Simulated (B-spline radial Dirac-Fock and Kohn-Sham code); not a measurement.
**Fm⁷²⁺: scattering cross sections and density moments**

System: Fm⁷²⁺ in the configuration [Ar] 3d10.

Input file task.json (cfg lists n, l and occupation; rrms is the nuclear radius in fm):

```json
{"items": [{
  "Z": 100,
  "q": 72,
  "cfg": [[1, 0, 2], [2, 0, 2], [2, 1, 6], [3, 0, 2], [3, 1, 6], [3, 2, 10]],
  "A": 257,
  "rrms": 5.8852,
  "do": ["scatter"],
  "s": [0.0, 0.08, 0.1, 0.12, 0.14, 0.17, 0.21, 0.26, 0.31, 0.38, 0.45, 0.55, 0.66, 0.8, 0.97, 1.18, 1.42, 1.72, 2.08, 2.52, 3.05, 3.69, 4.47],
  "pz": [0, 0.1, 0.2, 0.3, 0.4, 0.5, 0.6, 0.8, 1.0, 1.2, 1.4, 1.6, 1.8, 2.0, 2.5, 3.0, 4.0, 5.0, 7.0, 10.0, 15.0, 20.0, 30.0, 40.0, 60.0, 100.0],
  "hv_scatter": [2000, 5000, 8047.8, 10000, 17479.3, 50000, 100000, 1000000]
}]}
```

Launch: `python xray_run.py task.json out`

Model: Dirac-Fock densities. Program: a radial B-spline solver.

- Sum of ⟨r⟩: 2.645 bohr
- Sum of ⟨r²⟩: 0.3477 bohr²
- Sum of ⟨1/r⟩: 731.10 per bohr
- Langevin diamagnetic susceptibility: -0.275 × 10⁻⁶ cm³/mol
- Lamb shielding (α²/3)Σ⟨1/r⟩: 12980 ppm

Coherent scattering is the Thomson cross section weighted by f₀², without anomalous dispersion; incoherent scattering is Klein-Nishina weighted by S. The Lamb formula is the non-relativistic shielding expression. Electron correlation is left out. A dash stands where the photon energy is too low for the impulse approximation behind that column.

```
hν (keV)  coherent (b)  incoherent (b)  incoherent per electron (b)
       2         520.3               –                            –
       5         513.9               –                            –
  8.0478         502.1               –                            –
      10         492.0               –                            –
 17.4793         439.3               –                            –
      50         197.5               –                            –
     100         76.58           7.635                        0.273
    1000         1.399           5.671                        0.203
```

Incoherent scattering overtakes coherent scattering between 100 and 1000 keV.

Values without a named source are computed, but for edge energies of neutral atoms, which are taken from tables.
